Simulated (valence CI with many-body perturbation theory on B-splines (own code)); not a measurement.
The numbers below are computed, except where a source is named.
**Basis-set convergence for Rn⁶⁵⁺**

Level of theory: relativistic CI+MBPT: three valence electrons over a frozen Dirac-Fock core [Ar], radial functions for each j: 7 s, 7 p, 8 d, 6 f, 4 g, 1 h, with the one-electron correlation potential Σ1, the two-electron term Σ2, the three-electron term Σ3, Breit, model QED; selected CI, second order for the rest, scaled by the run's own slope (own B-spline code, finite nucleus).

No measured spectrum was set against this ion. As an estimate, large intervals hold to a few tenths of a per cent, small ones and those within an open d or f shell to about a per cent. The list stops below the first excitations out of the core. Only levels of the ground parity were solved; by the run's estimate the other parity begins above the list, which can be wrong where configurations are misplaced.

The reference run has the lowest level (3d3/2^3) J=3/2 and an ionisation energy of 7449.00 eV. Its largest variational space holds 4527 state functions.

Levels are named by their leading jj configuration (3d3/2^4 stands for four electrons in 3d with j = 3/2), which in mixed levels can hold well under half, so a name can repeat and another be missing. Letters in brackets count levels of one name in rising energy.

Changed runs:
A. basis 6 s, 6 p, 5 d, 5 f, 1 g
B. basis 5 s, 5 p, 4 d, 4 f

Excitation energies of the reference run in cm⁻¹, and shifts in cm⁻¹:

```tsv
Level	Reference	A	B
(3d3/2^2 3d5/2) J=5/2 [a]	1129280	-255	-448
(3d3/2^2 3d5/2) J=3/2	1188130	-145	-143
(3d3/2^2 3d5/2) J=9/2	1218330	+84	+290
(3d3/2^2 3d5/2) J=7/2	1227500	+30	+150
(3d3/2^2 3d5/2) J=1/2	1241170	+1.2	+158
(3d3/2^2 3d5/2) J=5/2 [b]	1482990	+300	+702
Ionisation energy (eV)	7449.00	-0.07	-0.11
```

Run times: 3 timed runs behind this took 15 to 18 s of wall time each, on one thread of Arm Neoverse V1. The hosts were shared with other jobs.
